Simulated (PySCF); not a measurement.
GeH₆Si₂, neutral, multiplicity 1. Atoms are numbered in the order given.

```xyz
9

Ge     0.0000     0.0000     0.9402
Si    -1.7302     0.0075    -0.8188
H     -1.8859    -1.4531    -1.1326
H     -1.3660     0.7100    -2.0884
H     -3.0567     0.5195    -0.3583
Si     1.7302    -0.0075    -0.8188
H      1.8859     1.4531    -1.1326
H      1.3660    -0.7100    -2.0884
H      3.0567    -0.5195    -0.3583
```

Geometry optimised at B3LYP-D3(BJ)/def2-SVP. The structure was generated by enumeration; whether it is a known compound was not checked.

These are PBE/def2-TZVPD in PySCF values and carry that method's errors.

Mulliken values depend strongly on the basis, most of all with diffuse functions as here. ESP charges are fitted to the potential on shells at 1.4 to 2.0 van der Waals radii. Atomic charges (e):

```csv
atom,IAO,ESP fit,meta-Löwdin,Mulliken
Ge1,0.06,-0.06,0.06,0.06
Si2,0.22,0.29,0.15,0.01
H3,-0.08,-0.06,-0.05,0.00
H4,-0.09,-0.10,-0.06,-0.01
H5,-0.09,-0.10,-0.06,-0.04
Si6,0.22,0.29,0.15,0.01
H7,-0.08,-0.06,-0.05,0.00
H8,-0.09,-0.10,-0.06,-0.01
H9,-0.09,-0.10,-0.06,-0.04
```
